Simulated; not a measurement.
Results of a calculation; reference values are marked as such.
All-electron atom: Ce4+ in [Xe] (the NIST ground configuration).

Code: a radial shooting solver on a logarithmic mesh with Libxc functionals. Model: scalar-relativistic Kohn-Sham, LDA (Slater exchange, Perdew-Wang correlation), spin-polarised, spherical densities, finite nucleus; Fermi nuclear charge, rms radius 4.8771 fm.

Energy parts (hartree):
| part | energy |
|---|---|
| total | -8850.7111 |
| kinetic | 9378.0993 |
| electron-nucleus | -21357.8891 |
| Hartree | 3330.1985 |
| exchange-correlation | -201.1197 |

Orbitals (lengths in bohr, moments of r in powers of bohr; r(90%) holds 90 % of the orbital's charge):
orbital  occ.  eigenvalue (hartree)  r(90%)      <r^4>
1s          2             -1479.863  0.0443  1.780e-06
2s          2             -238.3855   0.163  0.0002939
2p          6             -213.7908   0.150  0.0002148
3s          2             -52.65233   0.409    0.01197
3p          6             -44.82764   0.415    0.01249
3d         10             -33.67504   0.397    0.01036
4s          2             -11.94217   0.913     0.3017
4p          6              -9.37503   0.977     0.3930
4d         10              -5.67365    1.11     0.6381
4f          0              -1.74844    1.60      2.932
5s          2              -2.90732    2.08      8.070
5p          6              -2.21382    2.36      13.29
5d          0              -1.30749    3.08      38.38
6s          0              -1.08218    4.28      148.0
6p          0              -0.87351    4.90      252.2

The highest occupied level is 5p at -60.241 eV. The electron density at the nucleus is 3.961e+05 e/bohr^3 (large components only).

Time and hardware: the run behind this took 0.3 s of wall time on one thread (processor not recorded).
